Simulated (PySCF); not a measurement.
C₅H₅N, SMILES C#CC(N)=C=C. Atoms are numbered in the order given.

```xyz
11

C     -1.4957     1.8140     0.8570
C     -0.8909     0.8468     0.4432
C     -0.1953    -0.3213    -0.0202
N     -0.9691    -1.4941    -0.1443
C      1.0894    -0.2309    -0.3488
C      2.3377    -0.1285    -0.7253
H     -2.0221     2.6784     1.2148
H     -1.6397    -1.6076     0.6116
H     -0.4087    -2.3326    -0.2668
H      2.6133     0.0859    -1.7675
H      3.1698    -0.2454    -0.0173
```

Geometry: B3LYP-D3(BJ)/def2-SVP. This is a generated structure with no PubChem entry under its InChIKey; it may be hypothetical. The values are those of a single conformer.

Calculation: PBE0/def2-TZVP (PySCF).

Atomic charges (e):

| atom | Löwdin | Mulliken | IAO | meta-Löwdin |
|---|---|---|---|---|
| C1 | -0.08 | -0.12 | -0.23 | -0.21 |
| C2 | -0.07 | -0.03 | -0.02 | -0.03 |
| C3 | -0.28 | -0.03 | 0.07 | 0.07 |
| N4 | … | -0.47 | -0.54 | -0.46 |
| C5 | -0.06 | -0.02 | -0.03 | -0.04 |
| C6 | … | -0.27 | -0.33 | -0.27 |
| H7 | 0.13 | 0.18 | 0.21 | 0.18 |
| H8 | … | 0.24 | 0.28 | 0.24 |
| H9 | … | 0.24 | 0.28 | 0.24 |
| H10 | … | 0.15 | 0.17 | 0.14 |
| H11 | … | 0.15 | 0.17 | 0.14 |

Complete the blanks. (An estimate is asked for; the answer gives what the named calculation found.)


- N4, Löwdin: -0.06
- C6, Löwdin: -0.20
- H8, Löwdin: 0.17
- H9, Löwdin: 0.17
- H10, Löwdin: 0.14
- H11, Löwdin: 0.14

Computed Mayer and Wiberg (Löwdin basis) orders of the bonds:
```tsv
bond	Mayer	Wiberg
C1–C2	2.61	2.90
C2–C3	1.29	1.25
C3–N4	1.10	1.48
C3–C5	1.79	1.80
C5–C6	1.96	2.20
C1–H7	0.98	0.92
N4–H8	0.91	0.93
N4–H9	0.92	0.93
C6–H10	0.93	0.87
C6–H11	0.93	0.87
```
